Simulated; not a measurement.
Results of a calculation; reference values are marked as such.
Q: These are the eigenvalues of the occupied orbitals of an atom or ion with whole-number occupations (hartree). Code: a radial shooting solver on a logarithmic mesh with Libxc functionals. Model: scalar-relativistic Kohn-Sham, XLYP, spin-unpolarised, spherical densities, point nucleus.

| orbital | eigenvalue |
|---|---|
| 1s | -4499.942 |
| 2s | -848.9273 |
| 2p | -699.3002 |
| 3s | -216.3591 |
| 3p | -175.0755 |
| 3d | -140.6159 |
| 4s | -56.36100 |
| 4p | -42.89899 |
| 4d | -29.81520 |
| 4f | -16.09392 |
| 5s | -13.18894 |
| 5p | -8.98357 |
| 5d | -4.68182 |
| 6s | -2.56917 |
| 6p | -1.55789 |
| 5f | -0.83315 |
| 6f | -0.22247 |

Which element is it, and in what charge state? The configuration may be excited.

A: Z = 94, plutonium, charge +2: Pu2+ in [Xe] 4f14 5d10 5f6 6s1 6p6 6f1. The list shows which subshells hold electrons but not how many an open one holds; the 1s level, -4499.9 hartree, gives Z - s = 94.9 by -(Z - s)^2/2, which with screening and relativity narrows Z to a few neighbours, and the depths of the outer levels then fix element, charge and occupations together.

Run time: the run behind this took 0.29 s on one thread (processor not recorded).
